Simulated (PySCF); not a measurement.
Computed shifts of a molecule C3H5FO, KT2/pcSseg-1 run with PySCF, GIAO, gas phase, equivalent atoms averaged, in ppm (number of nuclei): ¹³C: 165.6 (1), 56.2 (1), 55.7 (1). ¹⁹F: -123.6 (1). ¹H: 3.93 (3), 3.63 (2). References: ¹³C against TMS (σ = 185.1 ppm); ¹⁹F against CFCl3 (σ = 127.1 ppm); ¹⁷O against H2O (σ = 330.4 ppm); ¹H against TMS (σ = 31.47 ppm), references at their B3LYP-D3(BJ)/def2-TZVP geometries, non-relativistic. Geometry: r2SCAN-D4/def2-SVP. The geometry has at least one imaginary mode, so it is a saddle point at that level. The values are those of a single conformer.

Task: Which molecule gave these data?
(A) O[C@H]1C[C@@H]1F
(B) CO/C=C/F
(C) FC1COC1
(D) C=C(F)OC

Result: D, C=C(F)OC
